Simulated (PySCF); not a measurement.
HO, charge +1, triplet, at a GFN2-xTB geometry (a state made from the parent by changing its charge; the spin is typed, not shown lowest), with bond 2-1 at 2.0 times its length; TPSS/pcseg-1 in PySCF.

Here is a job for PySCF.
```python
from pyscf import gto, scf, dft

mol = gto.Mole()
mol.atom = '''
    O    -0.000000   -0.000000   -0.116636
    H     0.000000    0.000000    1.982818
'''
mol.basis = 'pcseg-1'
mol.charge = 1
mol.spin = 2
mol.verbose = 4
mol.build()

mf = dft.UKS(mol)
mf.xc = 'tpss'
mf.level_shift = 1.0
mf.max_cycle = 100
mf.kernel()
mf.analyze()
```

Problem. Predict the main parts of the log of this PySCF run.

Solution. 
```
PySCF version 2.14.0

[INPUT] verbose = 4
[INPUT] num. atoms = 2
[INPUT] num. electrons = 8
[INPUT] charge = 1
[INPUT] spin (= nelec alpha-beta = 2S) = 2
[INPUT] symmetry False subgroup None
[INPUT] Mole.unit = angstrom
[INPUT] Symbol           X                Y                Z      unit          X                Y                Z       unit  Magmom
[...]
nuclear repulsion = 2.01643745819627
number of shells = 5
number of NR pGTOs = 32
number of NR cGTOs = 19
basis = pcseg-1
ecp = {}

******** <class 'pyscf.dft.uks.UKS'> ********
method = UKS
initial guess = minao
damping factor = 0
level_shift factor = 1.0
DIIS = <class 'pyscf.scf.diis.CDIIS'>
diis_start_cycle = 1
diis_space = 8
diis_damp = 0
SCF conv_tol = 1e-09
SCF conv_tol_grad = None
SCF max_cycles = 100
direct_scf = True
direct_scf_tol = 1e-13
number electrons alpha = 5  beta = 3
XC library pyscf.dft.libxc version 7.1.2
    S. Lehtola, C. Steigemann, M. J. T. Oliveira, and M. A. L. Marques,  SoftwareX 7, 1–5 (2018)
XC functionals = tpss
    J. Tao, J. P. Perdew, V. N. Staroverov, and G. E. Scuseria,  Phys. Rev. Lett. 91, 146401 (2003)
    J. P. Perdew, J. Tao, V. N. Staroverov, and G. E. Scuseria,  J. Chem. Phys. 120, 6898 (2004)
    J. Tao, J. P. Perdew, V. N. Staroverov, and G. E. Scuseria,  Phys. Rev. Lett. 91, 146401 (2003)
    J. P. Perdew, J. Tao, V. N. Staroverov, and G. E. Scuseria,  J. Chem. Phys. 120, 6898 (2004)
radial grids:
    Treutler-Ahlrichs [JCP 102, 346 (1995); DOI:10.1063/1.469408] (M4) radial grids

becke partition: Becke, JCP 88, 2547 (1988); DOI:10.1063/1.454033
pruning grids: <function nwchem_prune>
grids dens level: 3
symmetrized grids: False
atomic radii adjust function: <function treutler_atomic_radii_adjust>
small_rho_cutoff = 0
Set gradient conv threshold to 3.16228e-05
tot grids = 23896
init E= -75.4245308001474

cycle= 1 E= -75.1123342935651  delta_E= 0.312  |g|= 0.202  |ddm|= 0.919
cycle= 2 E= -75.1320634910251  delta_E= -0.0197  |g|= 0.063  |ddm|= 0.143
cycle= 3 E= -75.1358735500671  delta_E= -0.00381  |g|= 0.0393  |ddm|= 0.0556
cycle= 4 E= -75.1374983311024  delta_E= -0.00162  |g|= 0.0262  |ddm|= 0.0334
cycle= 5 E= -75.1384074291857  delta_E= -0.000909  |g|= 0.0205  |ddm|= 0.0231
cycle= 6 E= -75.1390838280471  delta_E= -0.000676  |g|= 0.0186  |ddm|= 0.0196
cycle= 7 E= -75.1396295658233  delta_E= -0.000546  |g|= 0.0172  |ddm|= 0.0157
cycle= 8 E= -75.1401278550428  delta_E= -0.000498  |g|= 0.0169  |ddm|= 0.0151
[...]
cycle= 96 E= -75.1348866670178  delta_E= -7.45e-06  |g|= 0.0083  |ddm|= 0.00189
cycle= 97 E= -75.1349077531264  delta_E= -2.11e-05  |g|= 0.00854  |ddm|= 0.00196
cycle= 98 E= -75.1349290580723  delta_E= -2.13e-05  |g|= 0.00885  |ddm|= 0.00199
cycle= 99 E= -75.1349485266121  delta_E= -1.95e-05  |g|= 0.00918  |ddm|= 0.00187
cycle= 100 E= -75.1349879314657  delta_E= -3.94e-05  |g|= 0.00915  |ddm|= 0.00298
SCF not converged.
SCF energy = -75.1349879314657 after 100 cycles  <S^2> = 2.0445987  2S+1 = 3.0295866
**** SCF Summaries ****
Total Energy =                         -75.134987931465659
Nuclear Repulsion Energy =               2.016437458196274
One-electron Energy =                 -104.376398925483514
Two-electron Energy =                   27.224973535821576
Two-electron Coulomb Energy =           35.614703711251572
DFT Exchange-Correlation Energy =       -8.389730175429998
**** MO energy ****
                             alpha | beta                alpha | beta
[...]
To work with the spin densities directly, `use mulliken_meta_spin()` only printing them here.

 ** Mulliken spin pop alpha/beta on meta-lowdin orthogonal AOs **
 ** Mulliken Spin Density (per AO)  **
spin_pop of  0 O 1s       -0.00001
spin_pop of  0 O 2s        0.00103
spin_pop of  0 O 3s        0.00118
spin_pop of  0 O 2px       0.99593
spin_pop of  0 O 2py       0.99593
spin_pop of  0 O 2pz      -0.15435
spin_pop of  0 O 3px       0.00402
spin_pop of  0 O 3py       0.00402
spin_pop of  0 O 3pz       0.00011
spin_pop of  0 O 3dxy      0.00000
spin_pop of  0 O 3dyz      0.00004
spin_pop of  0 O 3dz^2    -0.00010
spin_pop of  0 O 3dxz      0.00004
spin_pop of  0 O 3dx2-y2    0.00000
spin_pop of  1 H 1s        0.15183
spin_pop of  1 H 2s        0.00028
spin_pop of  1 H 2px       0.00000
spin_pop of  1 H 2py       0.00000
spin_pop of  1 H 2pz       0.00002
 ** Mulliken Spin Density (per atom)  **
spin density of  0 O =      1.84786
spin density of  1 H =      0.15214
 ** Mulliken pop alpha/beta on meta-lowdin orthogonal AOs **
 ** Mulliken pop       alpha | beta **
[...]
In total             5.00000 | 3.00000
 ** Mulliken atomic charges   ( Nelec_alpha | Nelec_beta ) **
charge of  0O =      0.36045  (     4.74370      2.89584 )
charge of  1H =      0.63955  (     0.25630      0.10416 )

WARN: System has nonzero charge 1; the dipole moment is origin-dependent.
Location of origin: [0. 0. 0.]

Dipole moment(X, Y, Z, Debye): -0.00015, -0.00042,  5.85529
```

Convergence was not reached.
